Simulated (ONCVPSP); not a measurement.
# Pseudopotential generation for francium: ONCV, LDA (Perdew-Zunger), scalar-relativistic.

The input file (ONCVPSP 4.0.1):

```
# ATOM AND REFERENCE CONFIGURATION
# atsym  z   nc   nv     iexc    psfile
  Fr 87.00   13    3        3      upf
#
#   n    l    f
    1    0    2.00
    2    0    2.00
    2    1    6.00
    3    0    2.00
    3    1    6.00
    3    2   10.00
    4    0    2.00
    4    1    6.00
    4    2   10.00
    4    3   14.00
    5    0    2.00
    5    1    6.00
    5    2   10.00
    6    0    2.00
    6    1    6.00
    7    1    1.00
#
# PSEUDOPOTENTIAL AND OPTIMIZATION
# lmax
    2
#
#   l,   rc,      ep,       ncon, nbas, qcut
    0    2.80    0.00    5    8    4.40
    1    3.40    0.00    4    7    5.00
    2    3.25    0.26    4    7    3.00
#
# LOCAL POTENTIAL
# lloc, lpopt,  rc(5),   dvloc0
    4    2    2.70   -1.00
#
# VANDERBILT-KLEINMAN-BYLANDER PROJECTORs
# l, nproj, debl
    0    1    0.60
    1    2    3.60
    2    3    2.60
#
# MODEL CORE CHARGE
# icmod, fcfact, rcfact
    3    4.00    1.50
#
# LOG DERIVATIVE ANALYSIS
# epsh1, epsh2, depsh
   -3.00    5.00    0.02
#
# OUTPUT GRID
# rlmax, drl
    6.00    0.01
#
# TEST CONFIGURATIONS
# ncnf
    4
# nvcnf
#   n    l    f
    4
    6    0    2.00
    6    1    6.00
    7    1    0.00
    7    0    1.00
#
    3
    6    0    2.00
    6    1    6.00
    7    1    0.00
#
    4
    6    0    2.00
    6    1    6.00
    7    1    0.00
    7    0    0.50
#
    5
    6    0    2.00
    6    1    6.00
    7    1    0.00
    6    2    0.50
    7    0    0.50
#
```

Command:

```bash
oncvpsp.x < Fr.dat > Fr.out
```

Resulting log (shortened: citation, most of the input echo, consistency checks and plot data are left out):

```
ONCVPSP  (Optimized Norm-Conservinng Vanderbilt PSeudopotential)
scalar-relativistic version 4.0.1

#   n    l    f        energy (Ha)
    1    0    2.00    -3.7243480E+03
    2    0    2.00    -6.8141394E+02
    2    1    6.00    -5.7598076E+02
    3    0    2.00    -1.6811311E+02
    3    1    6.00    -1.3841656E+02
    3    2   10.00    -1.1044703E+02
    4    0    2.00    -4.0683662E+01
    4    1    6.00    -3.0966214E+01
    4    2   10.00    -2.0456997E+01
    4    3   14.00    -9.0405214E+00
    5    0    2.00    -8.2108688E+00
    5    1    6.00    -5.3310611E+00
    5    2   10.00    -2.1754550E+00
    6    0    2.00    -1.1093834E+00
    6    1    6.00    -5.0643474E-01
    7    1    1.00    -4.7789872E-02

Reference configufation results
  iterations    26
  all-electron total energy (Ha)   -2.42460423D+04

Begin loop to  construct optimized pseudo wave functions
and semi-local pseudopoentials for all angular momenta

Calculating optimized projector #   1

 for l=   0

    Fraction of norm inside rc  0.949860
    Optimizing pswf for qcut=   4.39 a_B^-1,  ecut=   9.65 Ha
    Residual kinetic energy error=  4.03D-05 Ha

    Energy error per electron        Cutoff
         Ha          eV             Ha
         0.01000     0.27211        5.62
         0.00100     0.02721        7.49
         0.00010     0.00272        9.19
         0.00001     0.00027       18.65

Calculating optimized projector #   1

 for l=   1

    Fraction of norm inside rc  0.917088
    Optimizing pswf for qcut=   4.99 a_B^-1,  ecut=  12.47 Ha
    Residual kinetic energy error=  1.06D-08 Ha

    Energy error per electron        Cutoff
         Ha          eV             Ha
         0.01000     0.27211        2.27
         0.00100     0.02721        3.71
         0.00010     0.00272        6.99
         0.00001     0.00027        8.74

Calculating optimized projector #   2

 for l=   1

    Fraction of norm inside rc  0.028639
    Optimizing pswf for qcut=   4.99 a_B^-1,  ecut=  12.47 Ha
    Residual kinetic energy error=  1.91D-09 Ha

    Energy error per electron        Cutoff
         Ha          eV             Ha
         0.01000     0.27211        1.31
         0.00100     0.02721        2.31
         0.00010     0.00272        4.80
         0.00001     0.00027        7.58

WARNING wellstate: moderately localized bound state found for n= 6 l=  2
WARNING scattering state with energy  0.05000000
WARNING will be used for the first projector

   Wellstate for l =  2  n =  7
     eigenvalue =   0.0500
     asymptotic potential =   0.5500
     half-point radius = 21.0530

   Wellstate for l =  2  n =  9
     eigenvalue =   2.6500
     asymptotic potential =   3.1500
     half-point radius =  5.3817

   Wellstate for l =  2  n = 11
     eigenvalue =   5.2500
     asymptotic potential =   5.7500
     half-point radius =  5.5000

Calculating optimized projector #   1

 for l=   2

    Fraction of norm inside rc  0.132598
    Optimizing pswf for qcut=   3.00 a_B^-1,  ecut=   4.50 Ha
    Residual kinetic energy error=  1.61D-06 Ha

    Energy error per electron        Cutoff
         Ha          eV             Ha
         0.01000     0.27211        1.45
         0.00100     0.02721        2.38
         0.00010     0.00272        3.23
         0.00001     0.00027        3.92

Calculating optimized projector #   2

 for l=   2

    Fraction of norm inside rc  0.221245
    Optimizing pswf for qcut=   3.00 a_B^-1,  ecut=   4.50 Ha
    Residual kinetic energy error=  1.07D-02 Ha

    Energy error per electron        Cutoff
         Ha          eV             Ha
         0.01000     0.27211        4.58
         0.00100     0.02721        7.41
         0.00010     0.00272       19.48
         0.00001     0.00027       22.90

Calculating optimized projector #   3

 for l=   2

    Fraction of norm inside rc  0.145083
    Optimizing pswf for qcut=   3.00 a_B^-1,  ecut=   4.50 Ha
    Residual kinetic energy error=  1.17D+00 Ha

    Energy error per electron        Cutoff
         Ha          eV             Ha
         0.01000     0.27211        8.68
         0.00100     0.02721       11.87
         0.00010     0.00272       23.49
         0.00001     0.00027       27.60

Construct Vanderbilt / Kleinmman-Bylander projectors

B matrix Hermiticity error, ll=   1
   1   2    1.2843E-05

  Orthonormal projector coefficients  1.3041E+00  3.2515E-01

B matrix Hermiticity error, ll=   2
   1   2   -4.6078E-05
   1   3   -8.7542E-05
   2   3   -1.5188E-04

  Orthonormal projector coefficients  2.2380E+00  1.1519E+00  2.8367E-01

Model core correction analysis
  based on d2Exc/dn_idn_j

d2excae - all-electron derivatives

   -1.985337D-02   -1.606080D-02   -6.245787D-04
   -1.606045D-02   -1.800084D-02   -1.238768D-03
   -6.245072D-04   -1.238002D-03   -2.605110D-02

d2excps - pseudofunction derivatives with no core correction

   -3.336944D-02   -2.338767D-02   -9.899511D-04
   -2.338893D-02   -2.164935D-02   -1.422288D-03
   -9.900448D-04   -1.421569D-03   -2.606076D-02

rms 2nd derivative error    5.809187E-03

rmatch, rhocmatch    1.5277    1.7778

Teter function model core charge with specified parameters

d2excps - pseudofunction derivatives with core correction

   -2.049314D-02   -1.591667D-02   -6.420272D-04
   -1.591727D-02   -1.663357D-02   -1.216292D-03
   -6.419601D-04   -1.215496D-03   -2.604862D-02

rms 2nd derivative error    5.078983E-04

Pseudoatom total energy  -19.719835

Diagnostic tests using Vanderbilt-Kleinman-Bylander pseudopotentials
  1 or more projectors used as specified by nproj input data

   l    rcore       rmatch      e in        delta e   norm test  slope test

   0   2.8120855   2.8974666  -1.1093834   0.0000002   1.0000011   0.9999973

   1   3.4053669   3.5087612  -0.5064347  -0.0000001   1.0000600   1.0000610
   1   3.4053669   3.5087612  -0.0477899   0.0000002   1.0000116   1.0000101

   2   3.2657132   3.3648674   0.0500000   0.0000006   1.0000133   1.0000133
   2   3.2657132   3.3648674   2.6500000   0.0000123   1.0001619   1.0001619
   2   3.2657132   3.3648674   5.2500000   0.0001098   1.0001791   1.0001791

 Testing for bound ghosts
   n   l    E NL Schr. Eq   E Basis Diag.   E Cutoff

   1   0       -1.109383       -1.109383     24.09

   2   1       -0.506435       -0.506433     19.32
   3   1       -0.047790       -0.019924     19.32

   3   2       -0.041364       -0.030959     32.25

 Testing for highly-localized positive-energy ghosts
       l    <radius>/rc     E Basis Diag.   E Cutoff

Test configuration 0

   n   l     f        eae           eps        diff
   1   0  2.0000-3724.34803993
   2   0  2.0000 -681.41393741
   2   1  6.0000 -575.98076308
   3   0  2.0000 -168.11311298
   3   1  6.0000 -138.41655912
   3   2 10.0000 -110.44702797
   4   0  2.0000  -40.68366188
   4   1  6.0000  -30.96621391
   4   2 10.0000  -20.45699730
   4   3 14.0000   -9.04052139
   5   0  2.0000   -8.21086879
   5   1  6.0000   -5.33106114
   5   2 10.0000   -2.17545500
   6   0  2.0000   -1.10938343   -1.10938327    1.55D-07
   6   1  6.0000   -0.50643474   -0.50643481   -6.56D-08
   7   1  1.0000   -0.04778987   -0.04778968    1.95D-07

    Total energies and differences
      AE_ref= -2.42460423D+04  AE_tst= -2.42460423D+04  dif=  0.00D+00
      PS_ref= -1.97198351D+01  PS_tst= -1.97198351D+01  dif=  1.31D-13
      PSP excitation error= -1.31D-13

Test configuration 1

   n   l     f        eae           eps        diff
   1   0  2.0000-3724.29280791
   2   0  2.0000 -681.35866943
   2   1  6.0000 -575.92552189
   3   0  2.0000 -168.05777658
   3   1  6.0000 -138.36122709
   3   2 10.0000 -110.39169517
   4   0  2.0000  -40.62831696
   4   1  6.0000  -30.91087407
   4   2 10.0000  -20.40166094
   4   3 14.0000   -8.98518474
   5   0  2.0000   -8.15561734
   5   1  6.0000   -5.27585684
   5   2 10.0000   -2.12034186
   6   0  2.0000   -1.05453471   -1.04885044    5.68D-03
   6   1  6.0000   -0.45352822   -0.44860027    4.93D-03
   7   0  1.0000   -0.08585920   -0.08795137   -2.09D-03

    Total energies and differences
      AE_ref= -2.42460423D+04  AE_tst= -2.42461059D+04  dif= -6.36D-02
      PS_ref= -1.97198351D+01  PS_tst= -1.97879852D+01  dif= -6.82D-02
      PSP excitation error=  4.53D-03

Test configuration 2

   n   l     f        eae           eps        diff
   1   0  2.0000-3724.49074712
   2   0  2.0000 -681.55657537
   2   1  6.0000 -576.12340655
   3   0  2.0000 -168.25571046
   3   1  6.0000 -138.55915650
   3   2 10.0000 -110.58962634
   4   0  2.0000  -40.82622178
   4   1  6.0000  -31.10876881
   4   2 10.0000  -20.59954746
   4   3 14.0000   -9.18306759
   5   0  2.0000   -8.35331579
   5   1  6.0000   -5.47347231
   5   2 10.0000   -2.31778238
   6   0  2.0000   -1.25123313   -1.25126925   -3.61D-05
   6   1  6.0000   -0.64718934   -0.64720949   -2.02D-05

    Total energies and differences
      AE_ref= -2.42460423D+04  AE_tst= -2.42459518D+04  dif=  9.05D-02
      PS_ref= -1.97198351D+01  PS_tst= -1.96293319D+01  dif=  9.05D-02
      PSP excitation error= -1.79D-05

Test configuration 3

   n   l     f        eae           eps        diff
   1   0  2.0000-3724.38613234
   2   0  2.0000 -681.45198205
   2   1  6.0000 -576.01882636
   3   0  2.0000 -168.15110049
   3   1  6.0000 -138.45454931
   3   2 10.0000 -110.48501799
   4   0  2.0000  -40.72163063
   4   1  6.0000  -31.00418402
   4   2 10.0000  -20.49496786
   4   3 14.0000   -9.07849033
   5   0  2.0000   -8.24885473
   5   1  6.0000   -5.36906317
   5   2 10.0000   -2.21348205
   6   0  2.0000   -1.14740247   -1.14417562    3.23D-03
   6   1  6.0000   -0.54526361   -0.54250572    2.76D-03
   7   0  0.5000   -0.15414696   -0.15846537   -4.32D-03

    Total energies and differences
      AE_ref= -2.42460423D+04  AE_tst= -2.42460461D+04  dif= -3.81D-03
      PS_ref= -1.97198351D+01  PS_tst= -1.97266030D+01  dif= -6.77D-03
      PSP excitation error=  2.96D-03

Test configuration 4

   n   l     f        eae           eps        diff
   1   0  2.0000-3724.30384229
   2   0  2.0000 -681.36942373
   2   1  6.0000 -575.93628005
   3   0  2.0000 -168.06854427
   3   1  6.0000 -138.37199454
   3   2 10.0000 -110.40244428
   4   0  2.0000  -40.63907883
   4   1  6.0000  -30.92163081
   4   2 10.0000  -20.41240797
   4   3 14.0000   -8.99592957
   5   0  2.0000   -8.16625169
   5   1  6.0000   -5.28644721
   5   2 10.0000   -2.13079183
   6   0  2.0000   -1.06450468   -1.06256617    1.94D-03
   6   1  6.0000   -0.46337332   -0.46164978    1.72D-03
   6   2  0.5000   -0.01872448   -0.01806119    6.63D-04
   7   0  0.5000   -0.09192282   -0.09581620   -3.89D-03

    Total energies and differences
      AE_ref= -2.42460423D+04  AE_tst= -2.42460691D+04  dif= -2.68D-02
      PS_ref= -1.97198351D+01  PS_tst= -1.97489653D+01  dif= -2.91D-02
      PSP excitation error=  2.31D-03
```

The run took about 5.1 s on one core of a shared server CPU.
